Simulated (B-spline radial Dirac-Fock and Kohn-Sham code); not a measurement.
**Auger decay of the N1 hole in Md⁵⁺**

System: mendelevium as Md⁵⁺, 1s2 2s2 2p6 3s2 3p6 3d10 4s2 4p6 4d10 4f14 5s2 5p6 5d10 5f10 6s2 6p6.

Input of the calculation (task.json; shells as n, l, electrons):

```json
{"items": [{
  "Z": 101,
  "q": 5,
  "cfg": [[1, 0, 2], [2, 0, 2], [2, 1, 6], [3, 0, 2], [3, 1, 6], [3, 2, 10], [4, 0, 2], [4, 1, 6], [4, 2, 10], [4, 3, 14], [5, 0, 2], [5, 1, 6], [5, 2, 10], [5, 3, 10], [6, 0, 2], [6, 1, 6]],
  "A": 258,
  "rrms": 5.8921,
  "do": ["binding", "quiet", "decay"],
  "holes": ["K", "L1", "L2", "L3", "M1", "M2", "M3", "M4", "M5", "N1", "N2", "N3", "N4", "N5", "N6", "N7"]
}]}
```

Launch: `python xray_run.py task.json out`

Model: independent-particle radiative and Coulomb Auger rates from relativistic LDA hole-state orbitals, with Dirac-Fock energies. Program: a radial B-spline solver. Kinetic energies are configuration averages from the vacuum level; the two-hole energies are estimated from single-hole states.

| transition | kinetic energy (eV) | width (meV) | share (%) |
| --- | --- | --- | --- |
| N1-N3O1 | 16.82 | 763 | 6.0 |
| N1-N2O6 | 102.2 | 892 | 7.0 |
| N1-N3O2 | 103.3 | 973 | 7.7 |
| N1-N2O7 | 104.9 | 980 | 7.7 |
| N1-N3O3 | 209.1 | 695 | 5.5 |
| N1-N3O4 | 338.4 | 567 | 4.5 |
| N1-N3O5 | 354.7 | 702 | 5.5 |
| N1-N5O1 | 405.7 | 477 | 3.8 |
| N1-N6O1 | 827.0 | 416 | 3.3 |
| N1-N7O1 | 846.1 | 535 | 4.2 |

Coster-Kronig rates are the weakest part of this model and often come out 1.5 to 2.5 times too large. The listed channels hold 55 % of the non-radiative rate. Summed by principal shells, of 12.7 eV in all: NNO 74.0 %, NNP 12.1 %, NNN 8.9 %, NOO 4.1 %, NOP 0.8 %.
